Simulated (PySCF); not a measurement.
Match the calculated data to a structure.

All candidates are C3H11FSi2.

| technique | computed result |
| --- | --- |
| UV, strongest line | among the 10 lowest singlet transitions: S5 at 7.78 eV (159 nm, f = 0.165) [TDDFT B3LYP/def2-SVPD] |
| XPS | Si2p3/2 106.3, Si2p3/2 106.8, C1s 290.1, C1s 290.4, C1s 292.4, F1s 692.0, Si1s 1846.1, Si1s 1846.5 eV [ΔSCF SCAN, pcX-2 on the ionised atom, pcseg-1 elsewhere, spin-free X2C, 2p3/2 from a spin–orbit splitting computed afterwards within the 2p shell] |
| Polarisability | 95.5 au [B3LYP/def2-SVPD] |
| NMR, other nuclei | isotropic shieldings of nuclei other than C and H, by class: 418 (1 F), 378 (1 Si), 406 (1 Si) ppm [GIAO CAM-B3LYP/pcSseg-1] |
| Rotational structure | rotational constants A, B, C: 4.725, 1.039, 0.936 GHz [PBE0-D3(BJ)/def2-SVP] |
| Triplet | lowest triplet excitation (Tamm–Dancoff): 6.63 eV [TDA B3LYP/def2-SVPD] |
| 13C NMR | chemical shifts (computed TMS as zero) by class: 88.8 (1 C), 20.3 (1 C), -4.3 (1 C) ppm [GIAO CAM-B3LYP/pcSseg-1] |
| 1H NMR | chemical shifts (computed TMS as zero) by class: 4.72 (1 H), 4.16 (1 H), 4.11 (1 H), 3.87 (3 H), 1.19 (1 H), 0.70 (1 H), 0.36 (3 H) ppm [GIAO CAM-B3LYP/pcSseg-1] |
| Dipole | 1.16 D [B3LYP/def2-SVPD] |

Electronic properties: PySCF, gas phase, density fitting. Levels stand in brackets. Geometry: PBE0-D3(BJ)/def2-SVP, one conformer, isolated molecule. NMR classes are plain means over equivalent atoms (diastereotopic ones count apart unless rotation or inversion swaps them), as if these changed places fast.

**Question.** Which candidate is it?
A. `C[SiH2]C[C@@H](F)[SiH3]`
B. `C[C@H](F)C([SiH3])[SiH3]`
C. `FC[C@@H]([SiH3])C[SiH3]`
D. `FC[SiH2]CC[SiH3]`

**Answer.** A. It is `C[SiH2]C[C@@H](F)[SiH3]`. Numbering: `[CH3:1][SiH2:2][CH2:3][C@@H:4]([F:5])[SiH3:6]`. Its formula, C3H11FSi2, gives 0 degrees of unsaturation, so no ring and no π bond. 3 carbons fall into 3 classes; from least to most shielded: sp3 C–F carbon [C4] (88.8 ppm), sp3 carbon bound to silicon [C3] (20.3 ppm), Si-methyl carbon [C1] (-4.3 ppm). Hydrogen classes from least to most shielded: 1 H on an sp3 C–F carbon, C4 (4.72 ppm), 1 H on an SiH2 silicon, Si2 (4.16 ppm), 1 H on an SiH2 silicon, Si2 (4.11 ppm), 3 H on an SiH3 silicon, Si6 (3.87 ppm), 1 H on an sp3 carbon bound to silicon, C3 (1.19 ppm), 1 H on an sp3 carbon bound to silicon, C3 (0.70 ppm), 3 H on an Si-methyl carbon, C1 (0.36 ppm). The other shieldings belong to: 418 ppm, alkyl fluorine [F5]; 378 ppm, SiH2 silicon [Si2]; 406 ppm, SiH3 silicon [Si6]. The core levels belong to: Si2p3/2 106.3 eV, SiH2 silicon [Si2]; Si2p3/2 106.8 eV, SiH3 silicon [Si6]; C1s 290.1 eV, Si-methyl carbon [C1]; C1s 290.4 eV, sp3 carbon bound to silicon [C3]; C1s 292.4 eV, sp3 C–F carbon [C4]; F1s 692.0 eV, alkyl fluorine [F5]; Si1s 1846.1 eV, SiH2 silicon [Si2]; Si1s 1846.5 eV, SiH3 silicon [Si6]. The optimised geometry has point group C1 and is an asymmetric top.

The others, at the same levels:
- `FC[C@@H]([SiH3])C[SiH3]` fails: its computed 13C shifts are 88.7 (1 C), 23.9 (1 C), 10.2 (1 C) ppm, core binding energies are Si2p3/2 106.4, Si2p3/2 106.8, C1s 290.4, C1s 290.6, C1s 293.1, F1s 692.2, Si1s 1846.1, Si1s 1846.6 eV and 1H shifts are 4.66 (1 H), 4.23 (1 H), 3.86 (3 H), 3.70 (3 H), 1.36 (1 H), 0.81 (1 H), 0.49 (1 H) ppm.
- `FC[SiH2]CC[SiH3]` fails: its computed 13C shifts are 77.1 (1 C), 4.7 (1 C), 3.4 (1 C) ppm, core binding energies are Si2p3/2 106.5, Si2p3/2 106.5, C1s 290.3, C1s 290.4, C1s 292.4, F1s 692.3, Si1s 1846.2, Si1s 1846.3 eV and 1H shifts are 4.60 (2 H), 3.93 (2 H), 3.86 (3 H), 0.73 (2 H), 0.54 (2 H) ppm.
- `C[C@H](F)C([SiH3])[SiH3]` fails: its computed 13C shifts are 91.4 (1 C), 20.3 (1 C), 8.5 (1 C) ppm, core binding energies are Si2p3/2 106.7, Si2p3/2 106.8, C1s 290.1, C1s 290.9, C1s 293.1, F1s 692.0, Si1s 1846.4, Si1s 1846.6 eV and 1H shifts are 4.86 (1 H), 3.88 (3 H), 3.71 (3 H), 1.31 (3 H), 0.97 (1 H) ppm.

Each candidate is one conformer, not necessarily the lowest. Dipoles, sizes and rotational constants follow the conformer. The torsions of the flexible species, by atom-mapped SMILES:
- `[CH3:1][SiH2:2][CH2:3][C@@H:4]([F:5])[SiH3:6]`: C1–Si2–C3–C4 -76°, Si2–C3–C4–F5 48°
- `[F:1][CH2:2][C@@H:3]([SiH3:4])[CH2:5][SiH3:6]`: F1–C2–C3–Si4 172°, C2–C3–C5–Si6 58°
- `[F:1][CH2:2][SiH2:3][CH2:4][CH2:5][SiH3:6]`: F1–C2–Si3–C4 -55°, C2–Si3–C4–C5 176°, Si3–C4–C5–Si6 -179°
- `[CH3:1][C@H:2]([F:3])[CH:4]([SiH3:5])[SiH3:6]`: C1–C2–C4–Si5 77°

Run times: 10 timed runs behind this (inputs of 17 atoms) took 24 s to 4 min of wall time each (median 74 s), on one thread (processor not recorded). For example: CAM-B3LYP/pcSseg-1 NMR shielding (4 runs), 24 to 29 s each; PBE0-D3(BJ)/def2-SVP geometry optimisation, 66 s; TDDFT B3LYP/def2-SVPD, 4 min. The times give a sense of scale, and aren't a controlled comparison.
